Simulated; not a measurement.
Isoelectronic series with 78 electrons, all held in the configuration [Xe] 4f14 5d9 6s1, which need not be the ground one along the series. Method: Dirac Kohn-Sham, LDA (Slater exchange, Perdew-Wang correlation), spin-unpolarised, spherical densities, point nucleus; open shells fill j = l - 1/2 first; computed with a radial shooting solver on a logarithmic mesh with Libxc functionals. Total energies (hartree) and mean radii <r> (bohr):

ion	E (hartree)	5d5/2	6s1/2	5d3/2	5p3/2
Pt	-18436.4511	1.743	2.907	1.651	1.135
Bi5+	-21563.7327	1.192	1.865	1.158	0.9651
Ra10+	-25011.3022	0.9646	1.462	0.9394	0.8358
Np15+	-28801.1871	0.8229	1.220	0.8014	0.7380
Cf20+	-32962.7647	0.7222	1.051	0.7027	0.6614
Lr25+	-37535.2238	0.6458	0.9238	0.6274	0.5996
Hs30+	-42572.3624	0.5851	0.8226	0.5673	0.5484
Og40+	-54391.1389	0.4941	0.6677	0.4769	0.4685

5d5/2 drops below 6s1/2 between Pt and Bi5+.

Run times: 8 timed runs behind this took 0.16 to 2.8 s of wall time each (median 0.18 s), on one thread of Arm Neoverse V2. The hosts were shared with other jobs, which can slow a run.
